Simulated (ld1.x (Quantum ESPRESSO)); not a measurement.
## PBE TM dataset for Tc (Z = 43), scalar-relativistic all-electron reference.

technetium, norm-conserving Troullier–Martins (Kleinman–Bylander form), made with ld1.x (Quantum ESPRESSO) 7.5 (PBE, scalar-relativistic). Core [Ar] 3d10, reference 4s2 4p6 4d5 5s2 5p0. Waves: 4p (bound): rc 1.40 bohr; 4d (bound): rc 2.30 bohr; 4s (bound): rc 1.05 bohr. Local part: the s channel. Core correction: a·sin(br)/r model core, default radius (core density twice the valence density).

Occupied shells without a wave of their own: 5s. They enter only through the test configuration that unscreens the potential, and ld1.x also counts them in the model core charge.

All-electron outer shells of the reference configuration (PBE, scalar-relativistic, ld1.x):

```
shell  level (eV)  outermost node (bohr)  outermost maximum (bohr)
   3p     -415.98                   0.16                      0.36
   3d     -249.88                      –                      0.31
   4s      -73.38                   0.50                      0.95
   4p      -45.34                   0.51                      1.03
   4d       -6.66                   0.50                      1.27
   5s       -5.04                   1.28                      2.72
   5p       -1.40                   1.45                      3.67
```

Results:

| Property | Result |
| --- | --- |
| Cutoffs needed | 110 Ry and 200 Ry (the cutoffs (Ry, on a coarse ladder) from which the occupation-weighted sum of valence levels, in a spherical-Bessel basis at the reference potential, stays within 10 and 1 mRy of its value at 400 Ry) |
| Ghost test | no extra level below or beside the all-electron valence levels (p, d, s, f tested) (spherical-Bessel basis up to 400 Ry, 20 bohr box) |
| Largest excitation error | -1085 meV (all-electron minus pseudo) for 4s2 4p6 4d4 5s0 5p0, out of 7 test configurations |

ld1.x takes every shell without a wave as core, so the model core holds the 5s electrons as well and exchange and correlation see them twice. This cancels in the reference configuration, but the file is broken for other ones, and its errors say nothing about a proper core correction.

Generation and tests took about 2.2 s on one core of a shared server CPU.
